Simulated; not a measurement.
Consider the formal exchange of groups at a B–C bond: `C#CBP` + CH₄ → `CBP` + `C#C`.

Program: an electronic-structure code. Geometries: PBE0-D4/def2-TZVP. ΔE: electronic, gas phase. CBS: MP2 limit from def2 TZ/QZ plus the TZ coupled-cluster correction, frozen cores. This one scheme is used for every species. DFT in def2-TZVPP. HSE06 is defined as in plane-wave codes. One conformer a species, not always the lowest.

```tsv
level	ΔE (kJ/mol)	difference from CCSD(T)/CBS
LDA (SPW92)	61.0	6.3
HSE06-D4	60.6	5.9
BHLYP-D4	60.0	5.3
BLYP	67.2	12.5
r2SCANh	62.7	8.0
r2SCAN0	60.2	5.5
CAM-B3LYP	57.3	2.6
HF/def2-SVP	56.5	1.8
CCSD(T)/def2-SVP	58.2	3.5
CCSD/def2-TZVPP	53.5	-1.2
CCSD(T)/CBS	54.7	0
```

Largest T1 diagnostic among the species: 0.017.

Leaving LDA and LC-ωPBE aside and taking each functional with its dispersion term where it has one, the values, not all of them listed here, spread over 14.1 kJ/mol, from ωB97X-V to BLYP-D4. LDA lies −3.1 kJ/mol from PBE without D4. At CCSD(T), def2-SVP lies +3.5 kJ/mol from the extrapolated value and def2-TZVPP +1.1 kJ/mol.

CCSD(T)/CBS has its own doubt, a few kJ/mol and more with outer-core shells, so smaller differences from it don't rank the levels.

Wall-clock times of runs on species here (4 to 9 atoms): CCSD(T)/def2-SVP single point (4 runs), 0.2 to 1.9 s each; PBE0-D4/def2-TZVP vibrational analysis (4 runs), 1.7 to 94 s each. They ran on 2 threads of Arm Neoverse V1 or Intel Xeon Platinum 8375C (where recorded). Some hosts were shared with other jobs. The program was a development build.
